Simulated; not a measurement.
An input meant for Sn(SMe)H3 (CH₆SSn) (charge 0, triplet; atoms displaced at random, 0.03 Å in each coordinate).

```yaml
crystal:
  periodic: [false, false, false]
  atoms:
    - {symbol: Sn, position_ang: [-0.350801, 0.815631, -1.349725]}
    - {symbol: S, position_ang: [-0.464645, 0.787631, 1.080622]}
    - {symbol: C, position_ang: [0.338606, -0.802533, 1.363647]}
    - {symbol: H, position_ang: [-0.216282, -1.688792, 0.936134]}
    - {symbol: D, position_ang: [0.311011, -0.951800, 2.574098]}
    - {symbol: H, position_ang: [1.357944, -0.770791, 1.002508]}
    - {symbol: H, position_ang: [1.272801, 0.839694, -1.834186]}
    - {symbol: H, position_ang: [-1.117712, 2.317625, -1.752423]}
    - {symbol: H, position_ang: [-1.210843, -0.551847, -1.936860]}
basis:
  gaussian: {orbitals: def2-mTZVP}
magnetization: {spin_polarized: true, initial_magnetization: 2}
hamiltonian: {xc: {name: B97M-V}, pseudopotentials: {relativity: none}}
scf: {omitted_lower_state_checks: [starts]}
```

```sh
$ dft run in.yaml --threads 4 --pin off --events-out ev --progress --plain --max-ram 3916MiB
```

It prints (some lines left out):

```
Error: YAML parse error: error: line 8 column 16: `D` is not an element symbol (H … Og, case-exact)
  --> <input>:8:16
   |
 6 |     - {symbol: C, position_ang: [0.338606, -0.802533, 1.363647]}
 7 |     - {symbol: H, position_ang: [-0.216282, -1.688792, 0.936134]}
 8 |     - {symbol: D, position_ang: [0.311011, -0.951800, 2.574098]}
   |                ^ `D` is not an element symbol (H … Og, case-exact)
 9 |     - {symbol: H, position_ang: [1.357944, -0.770791, 1.002508]}
10 |     - {symbol: H, position_ang: [1.272801, 0.839694, -1.834186]}
   |
```

Task: Something in this input is off. What?

Result: An element symbol is wrong. The input was rejected before any iteration.

The calculation behind this (9 atoms in its input) lasted 0.05 s of wall time on 4 threads of Intel Xeon Platinum 8259CL. The host was shared with other jobs. The program was a development build.
